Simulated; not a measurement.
Results of a calculation; reference values are marked as such.
Species: Ar+. Configuration: [Ne] 3s1 3p5 3d1 (not the ground configuration). Level of theory: Dirac Kohn-Sham, PBEsol, spin-unpolarised, spherical densities, finite nucleus; open shells fill j = l - 1/2 first; Fermi nuclear charge, rms radius 3.4274 fm (a radial shooting solver on a logarithmic mesh with Libxc functionals).

X-ray form factor f0, the Fourier transform of the density (f0(0) = 17):

sin(theta)/lambda (1/angstrom)  f0 (electrons)
0.05                                    16.557
0.1                                     15.440
0.15                                    14.025
0.2                                     12.586
0.25                                    11.281
0.3                                     10.182
0.4                                      8.607
0.5                                      7.610
0.6                                      6.878
0.8                                      5.606
1                                        4.426
1.25                                     3.235
1.5                                      2.426
2                                        1.620

The calculation behind this needed 0.1 s of wall time on one thread (processor not recorded).
